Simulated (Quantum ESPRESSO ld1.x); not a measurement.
Question: Successive ionisation energies (eV) of one element, from differences of total energies of ions in their ground configurations, starting at charge 0: 6.118, 12.483, 24.177, 38.527, 54.212, 71.031, 97.706, 111.56, 125.57, 144.63, 155.99, 177.02, 198.76, 213.86, 230.02, 290.26, 310.27, 429.91, 458.24, 486.90, 515.87, 545.09. All-electron calculation, scalar-relativistic Kohn-Sham, LDA (Slater exchange, VWN5 correlation), spin-polarised, spherical densities, point nucleus; open shells are filled with parallel spins first. Program: ld1.x of Quantum ESPRESSO 7.5. Which element is it?

Answer: Americium (Z = 95). The first species listed is Am in [Rn] 5f7 7s2, the last Am21+ in [Xe] 4f14 5d6.

Time and hardware: 23 timed runs behind this took 0.94 to 1.2 s of wall time each (median 1 s), on one thread (processor not recorded).
